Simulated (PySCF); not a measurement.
Calculated elemental compositions, with the atomic weights C 12.011, P 30.974, F 18.998, O 15.999, H 1.008, N 14.007.

Task: A compound of molar mass 208.05 g/mol holds 7.69 % oxygen, 9.13 % fluorine, 3.88 % hydrogen, 44.66 % phosphorus and 34.64 % carbon by mass. What is its formula?

Result: Dividing out the atomic weights: O 1.00, F 1.00, H 8.01, P 3.00, C 6.00. So C6H8FOP3. One species with this formula is `CCc1pc(F)pc(OC)p1`.

Task: A compound of molar mass 76.07 g/mol holds 6.63 % hydrogen, 47.37 % carbon, 24.97 % fluorine and 21.03 % oxygen by mass. What is its formula?

Result: Atoms of each element: H 5.00, C 3.00, F 1.00, O 1.00. So C3H5FO. One species with this formula is `C[C@@]1(F)CO1`.

Task: A compound of molar mass 73.14 g/mol holds 19.15 % nitrogen, 65.69 % carbon and 15.16 % hydrogen by mass. What is its formula?

Result: Atoms of each element: N 1.00, C 4.00, H 11.00. So C4H11N. One species with this formula is `CC[C@@H](C)N` (sec-butylamine).

Time and hardware: 3 timed runs behind this (inputs of 10 to 19 atoms) took 12 s to 3 min of wall time each, on one thread of Arm Neoverse V1 or Arm Neoverse V2 (where recorded). Some hosts were shared with other jobs.
